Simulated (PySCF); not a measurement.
This PySCF input asks for the NMR shieldings of SMILES CC1=C(F)C[P@](C)(=S)C1, C6H10FPS; the geometry comes from PBE0-D3(BJ)/def2-SVP.

```python
import basis_set_exchange as bse
import numpy as np
from pyscf import gto, dft
from pyscf.prop import nmr

atoms = """
C    -2.552239   -0.494479   -0.193634
C    -1.153426    0.014743   -0.257891
C    -0.738409    1.181292    0.259339
F    -1.552101    2.011305    0.913604
C     0.681745    1.606290    0.099811
P     1.507043    0.041271   -0.446401
C     1.914058   -0.795699    1.117957
S     2.962110    0.156079   -1.726006
C    -0.076152   -0.751711   -0.976570
H    -3.203658    0.197592    0.356110
H    -2.591433   -1.479350    0.301422
H    -2.965365   -0.631152   -1.206857
H     0.814872    2.365583   -0.688930
H     1.119407    2.002123    1.029589
H     1.041012   -0.826475    1.786732
H     2.251119   -1.815832    0.885943
H     2.742337   -0.255827    1.597815
H    -0.071581   -1.826774   -0.730320
H    -0.151291   -0.667574   -2.074186
"""
names = dict.fromkeys(["C", "F", "P", "S", "H"], "pcSseg-1")
basis = {el: gto.basis.parse(bse.get_basis(n, elements=[el], fmt="nwchem")) for el, n in names.items()}
mol = gto.M(atom=atoms, basis=basis, charge=0, verbose=0)
mf = dft.RKS(mol, xc="PBE")
mf.grids.level = 2
mf.grids.alignment = dft.numint.BLKSIZE   # the property module wants whole blocks of grid points
mf.conv_tol = 1e-9
mf.kernel()

calc = nmr.RKS(mf)   # GIAO
sigma = calc.kernel()   # uncoupled for a functional without exact exchange
for i, s in enumerate(sigma):   # ppm
    w = np.linalg.eigvalsh((s + s.T) / 2)
    print("%2d %-2s iso %8.1f  s11 %8.1f  s22 %8.1f  s33 %8.1f" % (i, mol.atom_pure_symbol(i), w.mean(), *w))
```

Q: What does it print?

A: 
```
 0 C  iso    165.4  s11    146.5  s22    168.2  s33    181.5
 1 C  iso     65.0  s11    -27.6  s22     89.0  s33    133.5
 2 C  iso     21.7  s11    -61.7  s22     52.4  s33     74.3
 3 F  iso    263.1  s11    160.7  s22    249.8  s33    378.7
 4 C  iso    136.3  s11    113.5  s22    132.9  s33    162.6
 5 P  iso    274.6  s11    164.5  s22    226.5  s33    432.8
 6 C  iso    156.1  s11    136.8  s22    146.5  s33    185.1
 7 S  iso    677.4  s11    585.1  s22    703.9  s33    743.1
 8 C  iso    132.0  s11    105.2  s22    125.6  s33    165.3
 9 H  iso     28.8  s11     24.0  s22     28.5  s33     33.9
10 H  iso     29.9  s11     25.4  s22     28.2  s33     36.1
11 H  iso     29.8  s11     25.3  s22     27.5  s33     36.5
12 H  iso     28.4  s11     25.2  s22     27.6  s33     32.5
13 H  iso     28.7  s11     26.2  s22     27.7  s33     32.4
14 H  iso     29.4  s11     24.5  s22     28.9  s33     34.8
15 H  iso     29.8  s11     26.9  s22     27.5  s33     35.1
16 H  iso     29.8  s11     26.8  s22     27.4  s33     35.2
17 H  iso     29.0  s11     26.4  s22     28.6  s33     32.1
18 H  iso     28.6  s11     25.3  s22     28.3  s33     32.3
```

These numbers come from an equivalent density-fitted implementation of the same equations, which agrees with the script to about 0.01 ppm for H and up to a few tenths of a ppm for heavy atoms, so last digits may differ.

Q: Turn these shieldings into chemical shifts. Referencing at the same level of theory: TMS for ¹³C (σref 180.03), ¹H (σref 31.20); ¹⁹F (σref 144.73) against CFCl3; H3PO4 for ³¹P (σref 295.64); ³³S (σref 490.84) against CS2.

A: Averaging equivalent atoms: C 2: 158.4; C 1: 115.0; C 8: 48.0; C 4: 43.7; C 6: 23.9; C 0: 14.6; F 3: -118.3; P 5: 21.0; S 7: -187; H 12: 2.79; H 18: 2.56; H 13: 2.45; H 17: 2.19; H 9/10/11: 1.70; H 14/15/16: 1.51 ppm. Unscaled 19F shifts against computed CFCl3 carry errors that often reach 10 to 50 ppm. Experimental scales use liquid or dissolved standards, which lie at an offset from isolated H3PO4.

Size and cost of the density-fitted run: 217 basis functions, 53 s wall time on 1 thread of an Arm Neoverse V2, shared host; peak memory 0.95 GiB.
